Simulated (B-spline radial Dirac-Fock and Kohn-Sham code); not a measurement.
Cf³¹⁺: scattering cross sections and density moments

System: Cf³¹⁺ in the configuration 1s2 2s2 2p6 3s2 3p6 3d10 4s2 4p6 4d10 4f14 5s2 5p5.

Level of theory: Dirac-Fock orbitals of the configuration average with a finite nucleus; a B-spline atomic structure program.

| Property | Result |
| --- | --- |
| Sum of ⟨r⟩ | 16.84 bohr |
| Sum of ⟨r²⟩ | 6.648 bohr² |
| Sum of ⟨1/r⟩ | 850.96 per bohr |
| Langevin diamagnetic susceptibility | -5.26 × 10⁻⁶ cm³/mol |
| Lamb shielding (α²/3)Σ⟨1/r⟩ | 15100 ppm |

Coherent scattering is the Thomson cross section weighted by f₀², without anomalous dispersion; incoherent scattering is Klein-Nishina weighted by S. The Lamb formula is the non-relativistic shielding expression. Electron correlation is left out. A dash stands where the photon energy is too low for the impulse approximation behind that column.

```
hν (keV)  coherent (b)  incoherent (b)  incoherent per electron (b)
       1          2972               –                            –
       2          2931               –                            –
       5          2670           1.915                       0.0286
      10          2037           5.483                       0.0818
 17.4793          1280           10.31                        0.154
      30         672.8           15.85                        0.237
     100         112.2           24.73                        0.369
    1000         1.731           13.88                        0.207
```

Incoherent scattering overtakes coherent scattering between 100 and 1000 keV.

Values without a named source are computed, but for edge energies of neutral atoms, which are taken from tables.
